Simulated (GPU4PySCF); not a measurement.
Al2(mu-Me)2(OMe)4 (C₆H₁₈Al₂O₄), SMILES C[O][Al]([CH3])[O]C.C[O][Al]([CH3])[O]C (of the two monomers; the molecule is their bridged dimer), neutral, multiplicity 1.

Geometry optimised at ωB97X-D3(BJ)/def2-TZVP. The isomer is the one that the SMILES or the coordinates give; other isomers of the formula were not compared. Other conformers were not sampled.

Level of theory: GPU4PySCF with TDDFT-B3LYP/def2-SVPD.

Vertical excitations. 

Computed excitation energies, oscillator strengths and character:
| state | energy (eV) | λ (nm) | f | main pairs |
|---|---|---|---|---|
| S1 | 6.38 | 194 | 0.001 | HOMO→LUMO 92 % |
| S2 | 6.47 | 192 | 0.020 | HOMO−1→LUMO 94 % |
| S3 | 6.53 | 190 | 0.001 | HOMO−2→LUMO 91 % |
| S4 | 6.59 | 188 | 0.001 | HOMO−3→LUMO 91 % |
| S5 | 6.78 | 183 | 0.001 | HOMO−4→LUMO 93 % |
| S6 | 6.89 | 180 | 0.001 | HOMO−5→LUMO 79 % |
| S7 | 6.91 | 179 | 0.001 | HOMO−6→LUMO 79 % |
| S8 | 6.96 | 178 | 0.002 | HOMO−7→LUMO 89 % |
| S9 | 7.06 | 176 | 0.018 | HOMO→LUMO+1 84 % |
| S10 | 7.14 | 174 | 0.001 | HOMO−1→LUMO+1 79 % |
| S11 | 7.23 | 171 | 0.004 | HOMO−2→LUMO+1 76 % |
| S12 | 7.24 | 171 | 0.006 | HOMO→LUMO+2 54 %, HOMO−3→LUMO+1 10 %, HOMO−1→LUMO+2 9 % |
| T1 | 6.29 | 197 | 0 | HOMO→LUMO 87 % |
| T2 | 6.35 | 195 | 0 | HOMO−1→LUMO 90 % |
| T3 | 6.43 | 193 | 0 | HOMO−2→LUMO 85 % |
| T4 | 6.50 | 191 | 0 | HOMO−3→LUMO 86 % |
Triplets are in the Tamm–Dancoff approximation, which puts them higher than full response would, so one can lie above its singlet here.
